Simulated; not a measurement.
Cd, configuration [Kr] 4d10 5s2.

All-electron calculation, scalar-relativistic Kohn-Sham, r2SCAN, spin-polarised, spherical densities, finite nucleus; meta-GGA in the generalised Kohn-Sham scheme; Fermi nuclear charge, rms radius 4.6087 fm. Program: a radial shooting solver on a logarithmic mesh with Libxc functionals.

Energy parts (Ry):
part                        energy
total                 -11190.60783
kinetic                11644.72400
electron-nucleus      -27056.49097
Hartree                 4530.85742
exchange-correlation    -309.69828

Orbitals (lengths in bohr, moments of r in powers of bohr):
orbital  occ.  eigenvalue (Ry)     <r^2>
1s          2        -1953.307  0.001250
2s          2        -291.0639   0.02042
2p          6        -260.9548   0.01611
3s          2        -54.68991    0.1462
3p          6        -44.73554    0.1476
3d         10        -29.19266    0.1333
4s          2         -8.00565    0.8809
4p          6         -5.07560     1.061
4d         10         -0.89629     2.019
5s          2         -0.42993     9.675

The highest occupied level is 5s at -5.849 eV. For comparison, the ionisation energy in NIST's Atomic Spectra Database is 8.994 eV (measured). In exact Kohn-Sham theory the highest level is minus the ionisation energy, but local and semilocal functionals leave it too shallow, through self-interaction and a potential that decays too fast; potentials with the right tail come closer. Summed over all electrons, <r^2> = 50.31 bohr^2, which gives a Langevin (diamagnetic) susceptibility term of -39.8 x 10^-6 cm^3/mol. The electron density at the nucleus is 1.636e+05 e/bohr^3 (large components only).

The run behind this took 0.15 s (wall time) on one thread (processor not recorded).
